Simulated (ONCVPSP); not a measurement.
Pseudopotential generation for platinum: ONCV, PW91, scalar-relativistic.

* Element: platinum
* Generator: ONCVPSP 4.0.1
* Type: optimised norm-conserving Vanderbilt (ONCV)
* Functional: PW91
* Relativity: scalar-relativistic
* Frozen core: [Kr] 4d10
* Valence charge: 32
* Reference configuration: 4f14 5s2 5p6 5d9 6s1
* Partial waves: 5s+6s: rc 1.70 bohr, ncon 4, nbas 7, qcut 6.8 1/bohr, 3 projectors, debl 4 Ha; 5p: rc 1.20 bohr, ncon 4, nbas 7, qcut 6.7 1/bohr, 1 projector; 5d: rc 2.40 bohr, ncon 4, nbas 8, qcut 7.4 1/bohr, 2 projectors, debl 0.3 Ha; 4f: rc 0.85 bohr, ncon 5, nbas 9, qcut 19.5 1/bohr, 1 projector
* Local potential: polynomial inside 0.65 bohr (lpopt 5, dvloc0 2 Ha)
* Core correction: Teter function, fcfact 3.5, rcfact 1.45

**Question.** Does the generator finish with these settings?

**Answer.** Yes, a potential is produced and its reference levels are reproduced.

**Question.** Estimate the cutoffs (Ha) at which the residual kinetic energy of the hardest occupied pseudo-wave falls to 1 and 0.1 mHa per electron.

**Answer.** 189 Ha and 438 Ha.

**Question.** Does the potential have ghost states?

**Answer.** Ghosts flagged at negative energy: s at -301.3 eV, p at -227.9 eV, d at -7.8 eV; no localised positive-energy state flagged. A true bound ghost makes a file unfit for plane-wave use.

**Question.** Which valence shell sets the plane-wave cutoff?

**Answer.** 4f: 189 Ha for 1 mHa per electron, against 89 Ha for 5p.

Its largest configuration-test error is -96 meV (4f14 5s2 5p6 5d7 6s0). 3 of 4 tests not solved or not reliable.

Cost: the ONCVPSP run behind this took 3.1 s of wall time on one thread (processor not recorded).
